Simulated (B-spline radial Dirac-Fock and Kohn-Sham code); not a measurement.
The computed values come from an atomic code on a B-spline grid: Dirac-Fock energy differences between relaxed states, corrected for Breit and QED terms. Correlation energy is missing from these numbers.

**Question.** Identify the element and charge state from the binding energies below (tabulated ground configuration; the least bound level is included).

| level | binding energy (eV) |
| --- | --- |
| 1s | 29477.8 |
| 2s | 4751.0 |
| 2p1/2 | 4436.9 |
| 2p3/2 | 4209.3 |
| 3s | 1157.4 |
| 4p3/2 | 327.3 |
| 4d | 255.5 |

**Answer.** Sn¹²⁺: Z = 50 with 38 electrons, [Kr] 4d2. The hydrogen-like estimate √(E/Ry) = 46.5 for the K level lies 3.5 below Z (screening lowers it, relativity raises it); the outermost level, at 255.5 eV, fixes the charge.

**Question.** An atom or ion in its tabulated ground configuration has these computed binding energies (the last is its least bound level). Which is it?

| level | binding energy (eV) |
| --- | --- |
| K | 113089.9 |
| L1 | 25949.6 |
| L2 | 25242.4 |
| M1 | 10274.1 |
| M2,3 | 9420.0 |

**Answer.** Ac⁷²⁺: Z = 89 with 17 electrons, [Ne] 3s2 3p5. The hydrogen-like estimate √(E/Ry) = 91.2 for the K level lies 2.2 above Z (screening lowers it, relativity raises it); the outermost level, at 9420.0 eV, fixes the charge.

**Question.** Identify the element and charge state from the binding energies below (tabulated ground configuration; the least bound level is included).

```tsv
level	binding energy (eV)
K	64597.5
M2	3529.6
M3	3285.3
M5	2851.5
N1	1618.3
N2	1515.2
N4,5	1283.5
```

**Answer.** Lu³²⁺: Z = 71 with 39 electrons, [Kr] 4d3. The hydrogen-like estimate √(E/Ry) = 68.9 for the K level lies 2.1 below Z (screening lowers it, relativity raises it); the outermost level, at 1283.5 eV, fixes the charge.

**Question.** Identify the element and charge state from the binding energies below (tabulated ground configuration; the least bound level is included).

```csv
level,binding energy (eV)
K,39001.0
L1,7508.1
L2,7149.4
L3,6768.0
M1,2609.6
M2,2461.7
"M4,5",2148.6
```

**Answer.** Ba³³⁺: Z = 56 with 23 electrons, [Ar] 3d5. The hydrogen-like estimate √(E/Ry) = 53.5 for the K level lies 2.5 below Z (screening lowers it, relativity raises it); the outermost level, at 2148.6 eV, fixes the charge.

**Question.** An atom or ion in its tabulated ground configuration has these computed binding energies (the last is its least bound level). Which is it?

| level | binding energy (eV) |
| --- | --- |
| L1 | 30647.3 |
| L2 | 29763.7 |
| L3 | 24529.6 |
| M2 | 10732.5 |
| M4 | 8866.6 |
| M5 | 8611.9 |
| N1 | 5525.1 |

**Answer.** Cf⁶⁹⁺: Z = 98 with 29 electrons, [Ar] 3d10 4s1.
